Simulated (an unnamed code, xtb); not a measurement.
## Loss of C2H6: C2H8OSi → SiH2O + C2H6

Species: C2H8OSi `CO[SiH2]C`, singlet; SiH2O `O=[SiH2]`, singlet; C2H6 (ethane) `CC`, singlet. 

Shapes, held fixed at every level: PBE0-D4/def2-TZVP. Flexible molecules stand in one conformer, not always the lowest. Programs: unnamed code, xtb 6.7.1. The zero-point and thermal change to 298 K, harmonic and unscaled (PBE0-D4/def2-TZVP), is -5.8 kJ/mol.

(1) Estimate ΔH(298 K) of this reaction.

## Answers

(1) The highest level, CCSD(T)/CBS estimate, gives ΔH(298 K) = +133.7 kJ/mol; the levels span -44.9 to +158.4. They disagree on the sign: 8 of 9 are positive. GFN2-xTB strays far from the other rows. The column of differences is taken from that level and isn't an error. No measured value is set beside it here. The CBS estimate extrapolates MP2 from def2-TZVPP and def2-QZVPP and adds CCSD(T) − MP2 in the triple-zeta set, cores frozen. Core time is wall time times threads, on shared x86 and Arm servers, and rough.

| level | kind | ΔH(298 K) (kJ/mol) | less CCSD(T)/CBS estimate | core time (sum over the molecules) |
| --- | --- | --- | --- | --- |
| GFN2-xTB | semi-empirical | -44.9 | -178.6 | – |
| SPW92/def2-TZVPP | LDA | +158.4 | +24.7 | 5.8 s |
| PBE0-D4/def2-TZVPP | global hybrid | +147.5 | +13.8 | 10 s |
| r2SCAN0-D4/def2-TZVPP | global hybrid | +154.1 | +20.4 | 14 s |
| wB97M-V/def2-TZVPP | range-separated hybrid | +140.3 | +6.6 | 37 s |
| B2PLYP/def2-TZVPP | double hybrid | +119.8 | -13.9 | 20 s |
| MP2/def2-SVP | perturbation theory | +125.1 | -8.6 | – |
| MP2/def2-TZVPP | perturbation theory | +124.7 | -9.0 | – |
| CCSD(T)/CBS estimate | coupled cluster or CI | +133.7 | 0.0 | 15 min |

Timing: 31 of the runs behind this, on 1 to 4 threads of various AMD EPYC, Arm Neoverse and Intel Xeon processors (where recorded). Of these: PBE0-D4/def2-TZVP vibrational analysis in the unnamed code (3 runs, 4 to 12 atoms), 15 s to 1.8 min each on 2 to 4 threads. Each time covers all that its run computed. Some hosts were shared, so the times are rough. The unnamed code was a development build.
